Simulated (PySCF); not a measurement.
**C5H5BF3N: core ionisation energies**

Compound: B(py)F3, C₅H₅BF₃N.
Z-matrix (Å and degrees, PBE0-D3(BJ)/def2-SVP geometry), rows numbered from 1:
```
B 
N   1  1.6603
C   2  1.3350  1  120.92
C   3  1.3886  2  121.14  1   176.88
C   4  1.3927  3  118.78  2     0.06
C   5  1.3942  4  119.22  3     0.35
C   2  1.3366  1  118.14  3   177.62
H   3  1.0914  2  115.16  1    -3.28
H   4  1.0909  3  119.79  2   179.94
H   5  1.0926  4  120.40  3  -179.80
H   6  1.0908  5  121.46  4   179.64
H   7  1.0916  2  115.55  1     3.60
F   1  1.3705  2  104.95  3    14.24
F   1  1.3688  2  104.85  3  -106.01
F   1  1.3695  2  104.39  3   134.74
```

Computed, not measured: PySCF, delta-SCF UKS SCAN, pcX-2 on the ionised atom, pcseg-1 elsewhere, spin-free X2C. These are vertical core ionisation energies against the vacuum level, from separate self-consistent calculations with and without the core hole.

List the computed XPS lines with their assignment.

| atom(s) | bonded to | level | binding energy (eV) | above the level's lowest (eV) | count |
| --- | --- | --- | --- | --- | --- |
| B1 | 3 F and N | B 1s | 199.01 | 0.00 | 1 |
| C4/C6 | 2 C and H | C 1s | 291.87 | 0.00 | 2 |
| C5 | 2 C and H | C 1s | 292.12 | +0.25 | 1 |
| C3/C7 | N, C and H | C 1s | 292.64 | +0.77 | 2 |
| N2 | 2 C and B | N 1s | 406.93 | 0.00 | 1 |
| F13/F14/F15 | B | F 1s | 691.67 | 0.00 | 3 |

The listed C 1s values span 0.77 eV, from C4/C6 (bonded to 2 C and H) to C3/C7 (bonded to N, C and H). The widest gap between neighbouring values is 0.52 eV, between 292.12 and 292.64 eV.

Which effective nuclear charge Zeff reproduces each element's mean 1s value in the hydrogen-like formula E = 13.606 eV × Zeff²?

B (Z = 5): mean 199.0 eV, Zeff = 3.82, Z − Zeff = 1.18; C (Z = 6): mean 292.2 eV, Zeff = 4.63, Z − Zeff = 1.37; N (Z = 7): mean 406.9 eV, Zeff = 5.47, Z − Zeff = 1.53; F (Z = 9): mean 691.7 eV, Zeff = 7.13, Z − Zeff = 1.87. Means run over the listed sites, weighted by atom count.

Express the binding energy of F 1s of F13/F14/F15 in atomic units and per mole.

691.67 eV = 25.4184 Eh = 66736 kJ/mol.

One atom of each set of topologically equivalent atoms was ionised and stands for the set; in this conformer not all members are related by symmetry, and their own values weren't computed. One conformer (not necessarily the lowest) at the PBE0-D3(BJ)/def2-SVP geometry, without solvent, vibrations or thermal averaging.

Time: 87 s wall; peak memory 0.80 GiB. Hardware: one thread of an Arm Neoverse V2, shared host.
